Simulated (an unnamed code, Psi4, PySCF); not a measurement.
System: hydrogen fluoride with 1 H2O, H$_{3}$OF (charge 0, singlet). SMILES: F.O
Structure (B3LYP-D3(BJ)/def2-TZVP (unnamed code) minimum search):
```xyz
5

F      0.4907     0.3324    -1.2712
H      0.0969     0.1289    -0.4371
O     -0.5016    -0.2696     1.0929
H     -0.3958    -1.1993     1.3235
H     -0.1045     0.2356     1.8112
```
Charge 0, spin multiplicity 1.

Property: atomisation energy, in kcal/mol. Conventions: dispersion terms only where a functional's name holds one; 6-31G* and kin with 6d, 5d where marked; open shells spin-unrestricted; 6-311+G** with 5d; atomisation electronic, to ground-state atoms; no spin-orbit coupling; frozen cores in correlated levels; non-relativistic. CBS marks a two-point X^-3 extrapolation of the correlation energy; Hartree-Fock from the larger set. Ab initio and DFT rows: single points at B3LYP-D3(BJ) geometries (unnamed code).

Coupled cluster (unnamed code) is a level with limits of its own, used here on species with T1 under 0.025 (0.045 for open shells) and stable references: CCSD(T)/CBS(def2-TZVPPD,def2-QZVPPD).

Value to compare with, CCSD(T)/CBS(def2-TZVPPD,def2-QZVPPD) (unnamed code): 383.6 kcal/mol.

```csv
level,program,atomisation energy (kcal/mol),difference
HF/STO-3G,unnamed code,224.7,-158.9
HF/6-311+G**,unnamed code,257.6,-126.0
SVWN5/6-31G*,unnamed code,420.7,37.1
BP86/def2-SVP,PySCF,382.5,-1.1
B3LYP/6-31G,unnamed code,338.4,-45.2
B3LYP/6-31G*,unnamed code,357.8,-25.8
B3LYP/6-31G**,unnamed code,368.9,-14.7
B3LYP/def2-SVP,unnamed code,368.3,-15.3
PBE0/6-31G*,unnamed code,353.0,-30.6
PBE0/6-311+G**,unnamed code,370.7,-12.9
wB97X-D/6-31G*,Psi4,359.8,-23.8
MP2/STO-3G,unnamed code,259.1,-124.5
B3PW91/6-31G* (5d),PySCF,355.3,-28.3
B2PLYP-D3(BJ)/def2-TZVPD,unnamed code + dftd3,374.5,-9.1
```

Among the 13 habitual levels, HF/STO-3G lies farthest from CCSD(T)/CBS(def2-TZVPPD,def2-QZVPPD) (unnamed code) (-158.9 kcal/mol) and BP86/def2-SVP nearest (-1.1); 1 of 13 lie above it, and their mean absolute difference is 49.6 kcal/mol, the median 28.3. One case shows no general order.

The levels are drawn from those run, B3LYP/6-31G* more often than the rest, none by its result; left out are runs that failed, that the program found above a lower state of the same kind, or whose <S^2> lies over 0.5 above the pure value.
